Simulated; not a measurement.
## Nudged elastic band run: BrClH4Sn

input.yaml

```yaml
crystal:
  periodic: [false, false, false]
  atoms:
    - { symbol: Sn, position_ang: [0.337236, 0.0, -0.172486] }
    - { symbol: Cl, position_ang: [0.154387, 0.0, 2.220542] }
    - { symbol: H, position_ang: [2.022702, 0.0, -0.477251] }
    - { symbol: H, position_ang: [-0.433361, 1.432455, -0.700922] }
    - { symbol: H, position_ang: [-0.433361, -1.432455, -0.700922] }
    - { symbol: Br, position_ang: [-3.65069, 0.0, 1.798186] }
    - { symbol: H, position_ang: [-2.277512, 0.0, 2.23075] }
basis:
  gaussian: { orbitals: def2-SVP }
hamiltonian:
  xc: b3lyp
neb:
  order_check: false
  images: 6
  f_tol: 0.03
  max_iterations: 60
  climbing: false
  final_atoms:
    - { symbol: Sn, position_ang: [-0.42994936, 1.4e-06, -0.61224153] }
    - { symbol: Cl, position_ang: [-0.047097, -4.97e-06, 3.70533071] }
    - { symbol: H, position_ang: [0.85379939, 4.54e-06, 0.51498388] }
    - { symbol: H, position_ang: [-0.50435258, 1.4250127, -1.55965427] }
    - { symbol: H, position_ang: [-0.50435132, -1.4250153, -1.55964689] }
    - { symbol: Br, position_ang: [-2.56122051, 5.92e-06, 0.78187606] }
    - { symbol: H, position_ang: [-1.08742762, -4.31e-06, 2.92724903] }
  initial_path:
    images:
      - { positions_ang: [[0.337236, 0.0, -0.172486], [0.154387, 0.0, 2.220542], [2.022702, 0.0, -0.477251], [-0.433361, 1.432455, -0.700922], [-0.433361, -1.432455, -0.700922], [-3.65069, 0.0, 1.798186], [-2.277512, 0.0, 2.23075]] }
      - { positions_ang: [[0.24555184, 0.0, -0.11830997], [0.09315036, 0.0, 2.37926592], [1.92265241, 0.0, -0.48852187], [-0.53435262, 1.42883929, -0.66771527], [-0.53435262, -1.42883929, -0.66771527], [-3.3934637, 0.0, 1.5279272], [-2.07978467, 0.0, 2.23296626]] }
      - { positions_ang: [[0.15386767, 0.0, -0.06413394], [0.03191372, 0.0, 2.53798984], [1.82260283, 0.0, -0.49979275], [-0.63534424, 1.42522357, -0.63450853], [-0.63534424, -1.42522357, -0.63450853], [-3.1362374, 0.0, 1.2576684], [-1.88205734, 0.0, 2.23518252]] }
      - { positions_ang: [[0.06218351, 0.0, -0.00995792], [-0.02932292, 0.0, 2.69671376], [1.72255324, 0.0, -0.51106362], [-0.73633586, 1.42160786, -0.6013018], [-0.73633586, -1.42160786, -0.6013018], [-2.87901109, 0.0, 0.9874096], [-1.68433001, 0.0, 2.23739878]] }
      - { positions_ang: [[-0.0474144, 2.0e-07, -0.07278013], [-0.05810635, -7.1e-07, 2.90882644], [1.55556715, 6.5e-07, -0.36931578], [-0.74647751, 1.42054467, -0.72397784], [-0.74647733, -1.42054504, -0.72397678], [-2.72337259, 8.5e-07, 0.84222247], [-1.51431796, -6.2e-07, 2.33689864]] }
      - { positions_ang: [[-0.17492605, 6.0e-07, -0.2526006], [-0.05443657, -2.13e-06, 3.17432786], [1.32164456, 1.95e-06, -0.07454923], [-0.6657692, 1.42203401, -1.00253665], [-0.66576866, -1.42203513, -1.00253349], [-2.6693219, 2.54e-06, 0.822107], [-1.37202118, -1.85e-06, 2.5336821]] }
      - { positions_ang: [[-0.30243771, 1.0e-06, -0.43242107], [-0.05076678, -3.55e-06, 3.43982929], [1.08772198, 3.24e-06, 0.22021733], [-0.58506089, 1.42352336, -1.28109546], [-0.58505999, -1.42352521, -1.28109019], [-2.6152712, 4.23e-06, 0.80199153], [-1.2297244, -3.08e-06, 2.73046557]] }
      - { positions_ang: [[-0.42994936, 1.4e-06, -0.61224153], [-0.047097, -4.97e-06, 3.70533071], [0.85379939, 4.54e-06, 0.51498388], [-0.50435258, 1.4250127, -1.55965427], [-0.50435132, -1.4250153, -1.55964689], [-2.56122051, 5.92e-06, 0.78187606], [-1.08742762, -4.31e-06, 2.92724903]] }
```

Run as:

```bash
$ dft run input.yaml --threads 2 --pin off --max-ram 3072MiB --backend cpu --events-out ev --progress --plain --runs-dir out
```

Output, in part (warnings, iteration lines, the closing report on the highest movable image, with atoms numbered from 0):

```
NEB end point (image 0): max|allowed force component| = 6.883e-3 eV/Å (the criterion of neb.relax_end_points is 1.000e-2)
NEB end point (image 7): max|allowed force component| = 6.847e-3 eV/Å (the criterion of neb.relax_end_points is 1.000e-2)
NEB iter   1: max|band force component| = 4.683e0 eV/Å  barrier→ = 1.6505 eV  barrier← = 1.7012 eV  Δτ_max = 0.2000 Å  (203 SCF iters)
NEB iter   2: max|band force component| = 9.191e-1 eV/Å  barrier→ = 1.2762 eV  barrier← = 1.3269 eV  Δτ_max = 0.1974 Å  (167 SCF iters)
NEB iter   3: max|band force component| = 9.736e-1 eV/Å  barrier→ = 1.0132 eV  barrier← = 1.0639 eV  Δτ_max = 0.0858 Å  (168 SCF iters)
NEB iter   4: max|band force component| = 5.488e-1 eV/Å  barrier→ = 0.9085 eV  barrier← = 0.9592 eV  Δτ_max = 0.1989 Å  (162 SCF iters)
NEB iter   5: max|band force component| = 2.420e-1 eV/Å  barrier→ = 0.8155 eV  barrier← = 0.8662 eV  Δτ_max = 0.0964 Å  (166 SCF iters)
NEB iter   6: max|band force component| = 1.637e-1 eV/Å  barrier→ = 0.8100 eV  barrier← = 0.8607 eV  Δτ_max = 0.0602 Å  (161 SCF iters)
NEB iter   7: max|band force component| = 1.742e-1 eV/Å  barrier→ = 0.8024 eV  barrier← = 0.8531 eV  Δτ_max = 0.0299 Å  (151 SCF iters)
NEB iter   8: max|band force component| = 4.012e-2 eV/Å  barrier→ = 0.8020 eV  barrier← = 0.8527 eV  Δτ_max = 0.0058 Å  (146 SCF iters)
NEB iter   9: max|band force component| = 2.137e-2 eV/Å  barrier→ = 0.8012 eV  barrier← = 0.8519 eV  Δτ_max = 0.0000 Å  (285 SCF iters)
Total energy: -88456.16584711 eV, -3250.7041371384 hartree
Atom 0 at    -0.125483     0.000000    -0.110292 Å, force     0.277594     0.000000     0.185826 eV/Å
Atom 1 at     0.065695    -0.000001     2.521755 Å, force     0.117795    -0.000000    -0.394148 eV/Å
Atom 2 at     1.576889     0.000001    -0.007308 Å, force     0.270989    -0.000000    -0.188745 eV/Å
Atom 3 at    -0.671329     1.452303    -0.847167 Å, force    -0.007895    -0.042546     0.192651 eV/Å
Atom 4 at    -0.671328    -1.452304    -0.847166 Å, force    -0.007895     0.042546     0.192651 eV/Å
Atom 5 at    -2.852195     0.000001     1.235610 Å, force    -0.187225     0.000000     0.298438 eV/Å
Atom 6 at    -1.602848    -0.000000     2.252465 Å, force    -0.463364    -0.000000    -0.286674 eV/Å
Dipole moment:     0.239942    -0.000000    -0.453097 e Å
```

The forces met the threshold. No image climbed, so the highest image needn't sit at the top of the path. The orbitals stay closed-shell, which can raise the energy where a bond breaks towards radicals; this wasn't checked here.

Final band (atoms are numbered from 1 in the order of the input):

```json
{"image": "0", "path coordinate (Å)": "0.00", "energy (eV)": "0.00", "Sn1–Cl2 (Å)": "2.40", "Br6–H7 (Å)": "1.44", "Sn1–Br6 (Å)": "4.45"}
{"image": "1", "path coordinate (Å)": "0.56", "energy (eV)": "0.02", "Sn1–Cl2 (Å)": "2.41", "Br6–H7 (Å)": "1.45", "Sn1–Br6 (Å)": "3.93"}
{"image": "2", "path coordinate (Å)": "1.11", "energy (eV)": "0.25", "Sn1–Cl2 (Å)": "2.46", "Br6–H7 (Å)": "1.47", "Sn1–Br6 (Å)": "3.45"}
{"image": "3", "path coordinate (Å)": "1.67", "energy (eV)": "0.80", "Sn1–Cl2 (Å)": "2.64", "Br6–H7 (Å)": "1.61", "Sn1–Br6 (Å)": "3.04"}
{"image": "4", "path coordinate (Å)": "2.23", "energy (eV)": "0.77", "Sn1–Cl2 (Å)": "2.98", "Br6–H7 (Å)": "1.99", "Sn1–Br6 (Å)": "2.77"}
{"image": "5", "path coordinate (Å)": "2.78", "energy (eV)": "0.35", "Sn1–Cl2 (Å)": "3.42", "Br6–H7 (Å)": "2.19", "Sn1–Br6 (Å)": "2.62"}
{"image": "6", "path coordinate (Å)": "3.34", "energy (eV)": "0.04", "Sn1–Cl2 (Å)": "3.85", "Br6–H7 (Å)": "2.36", "Sn1–Br6 (Å)": "2.56"}
{"image": "7", "path coordinate (Å)": "3.90", "energy (eV)": "-0.05", "Sn1–Cl2 (Å)": "4.33", "Br6–H7 (Å)": "2.60", "Sn1–Br6 (Å)": "2.55"}
```

The run took 2.4 min on 2 threads of Arm Neoverse V2, with other jobs on the host, peak memory 0.25 GiB.
